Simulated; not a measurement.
Values are calculated unless marked as measured or tabulated.
Question: The mean radii <r> (bohr) of the occupied orbitals of an atom or ion are listed with their occupations. Level of theory: scalar-relativistic Kohn-Sham, BLYP, spin-polarised, spherical densities, point nucleus (a radial shooting solver on a logarithmic mesh with Libxc functionals).

| orbital | occ. | <r> |
|---|---|---|
| 1s down | 1 | 0.01341 |
| 1s up | 1 | 0.01341 |
| 2s up | 1 | 0.05633 |
| 2s down | 1 | 0.05633 |
| 2p up | 3 | 0.05269 |
| 2p down | 3 | 0.05269 |
| 3s up | 1 | 0.1454 |
| 3s down | 1 | 0.1454 |
| 3p up | 3 | 0.1500 |
| 3p down | 3 | 0.1500 |
| 3d up | 5 | 0.1365 |
| 3d down | 5 | 0.1365 |
| 4s up | 1 | 0.3145 |
| 4s down | 1 | 0.3145 |
| 4p up | 3 | 0.3394 |
| 4p down | 3 | 0.3395 |
| 4d up | 5 | 0.3520 |
| 4d down | 5 | 0.3520 |
| 4f up | 7 | 0.3474 |
| 4f down | 7 | 0.3473 |
| 5s up | 1 | 0.6529 |
| 5s down | 1 | 0.6518 |
| 5p up | 3 | 0.7362 |
| 5p down | 3 | 0.7346 |
| 5d up | 5 | 0.8628 |
| 5d down | 5 | 0.8607 |
| 6s up | 1 | 1.427 |
| 6s down | 1 | 1.435 |
| 6p up | 3 | 1.741 |
| 6p down | 3 | 1.762 |
| 5f up | 4 | 1.341 |

Name the element and its charge. Open shells, if any, are filled with parallel spins first.

Answer: Z = 93, neptunium, charge +3: Np3+ in [Rn] 5f4. The 1s radius gives Z: for a bare nucleus <r> = (2 gamma + 1)/(2Z) with gamma = sqrt(1 - (Z/c)^2), 0.01327 bohr for Z = 93, and screening makes it slightly larger (0.01341 here). The occupations add up to 90, and the charge is Z minus that.

Run time: the run behind this took 0.35 s (wall time) on one thread (processor not recorded).
